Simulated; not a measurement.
Gas-phase electronic energies from the program, PBE0-D4/def2-TZVP geometries. CCSD(T)/CBS adds triple-zeta CCSD(T) − MP2 to the extrapolated MP2 energy (def2 sets, frozen cores). Functionals use def2-TZVPP. B3LYP here is the variant with VWN-RPA as its local correlation; programs differ in this. For Ga, Se outer-core shells are correlated without core-valence functions, which leaves a few kJ/mol of doubt a bond. Scalar relativity is left out up to krypton. Each species was taken in one conformer, which may not be the lowest.

`C=CC#[C][GaH2]` + H₂Se → `C=CC#C[SeH]` + `[GaH3]`  (substitution at a C–Ga bond)

```csv
level,ΔE (kcal/mol),difference from CCSD(T)/CBS
PBE-D4,18.1,-4.3
PBE0-D4,19.3,-3.1
B3LYP-D4,19.8,-2.6
B2PLYP,20.7,-1.7
PBE,18.2,-4.2
PBE0,19.3,-3.1
HF/def2-TZVPP,23.0,0.6
SCS-MP2/def2-TZVPP,21.2,-1.2
HF/CBS(def2),22.9,0.5
MP2/CBS(def2),21.7,-0.7
CCSD(T)/CBS,22.4,0
```

Largest T1 diagnostic among the species: 0.013.

In def2-TZVPP, CCSD(T) changes the Hartree–Fock value by −1.2 kcal/mol (the triples alone add −0.2 kcal/mol) and MP2 changes it by −1.8 kcal/mol. From PBE to PBE0 (25 % exact exchange), in def2-TZVPP and without D4, ΔE moves by +1.1 kcal/mol.

CCSD(T)/CBS has its own doubt, a few kJ/mol and more with outer-core shells, so smaller differences from it don't rank the levels.

Wall times of runs on species here (3 to 10 atoms): PBE-D4/def2-TZVPP single point (4 runs), 0.8 to 2.2 s each; CCSD(T)/def2-TZVPP single point (4 runs), 1.4 s to 2.3 min each. They ran on 2 to 4 threads of various AMD EPYC, Arm Neoverse and Intel Xeon processors (where recorded). Some hosts were shared, and the program was a development build.
